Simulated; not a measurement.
Species: Cl3+. Configuration: [Ne] 3s2 3p1.75 4f0.25 (fractional occupations, a model configuration). Method: Dirac Kohn-Sham, HCTH/407, spin-unpolarised, spherical densities, finite nucleus; open shells fill j = l - 1/2 first; Fermi nuclear charge, rms radius 3.3654 fm; computed with a radial shooting solver on a logarithmic mesh with Libxc functionals.

Unscreened Slater integrals over Kohn-Sham orbitals (hartree). Large and small components are both included. Empty in this configuration: 3p3/2.

\begin{tabular}{lr}
integral & value \\ \hline
F0(4f5/2,4f5/2) & 0.19793 \\
F2(4f5/2,4f5/2) & 0.10794 \\
F4(4f5/2,4f5/2) & 0.071307 \\
F0(4f5/2,3p1/2) & 0.24834 \\
G2(4f5/2,3p1/2) & 0.022291 \\
F0(4f5/2,3s1/2) & 0.24900 \\
G3(4f5/2,3s1/2) & 0.013114 \\
F0(4f5/2,2p3/2) & 0.25035 \\
F2(4f5/2,2p3/2) & 0.0052250 \\
G2(4f5/2,2p3/2) & 0.00013944 \\
G4(4f5/2,2p3/2) & 8.9062e-05 \\
F0(4f5/2,3p3/2) & 0.24832 \\
F2(4f5/2,3p3/2) & 0.054246 \\
G2(4f5/2,3p3/2) & 0.022513 \\
G4(4f5/2,3p3/2) & 0.014694 \\
F0(3p1/2,3p1/2) & 0.60231 \\
F0(3p1/2,3s1/2) & 0.62469 \\
G1(3p1/2,3s1/2) & 0.41955 \\
F0(3p1/2,2p3/2) & 0.81233 \\
G2(3p1/2,2p3/2) & 0.062035 \\
F0(3p1/2,3p3/2) & 0.60129 \\
G2(3p1/2,3p3/2) & 0.30777 \\
F0(3s1/2,3s1/2) & 0.65005 \\
F0(3s1/2,2p3/2) & 0.85834 \\
G1(3s1/2,2p3/2) & 0.068554 \\
F0(3s1/2,3p3/2) & 0.62355 \\
G1(3s1/2,3p3/2) & 0.41860 \\
F0(2p3/2,2p3/2) & 2.2647 \\
F2(2p3/2,2p3/2) & 1.0529 \\
F0(2p3/2,3p3/2) & 0.80986 \\
F2(2p3/2,3p3/2) & 0.15142 \\
G0(2p3/2,3p3/2) & 0.061401 \\
G2(2p3/2,3p3/2) & 0.062077 \\
F0(3p3/2,3p3/2) & 0.60027 \\
F2(3p3/2,3p3/2) & 0.30732 \\
\end{tabular}

Timing: the calculation behind this took 0.15 s (wall time) on one thread of Intel Xeon Platinum 8259CL. The host was shared with other jobs.
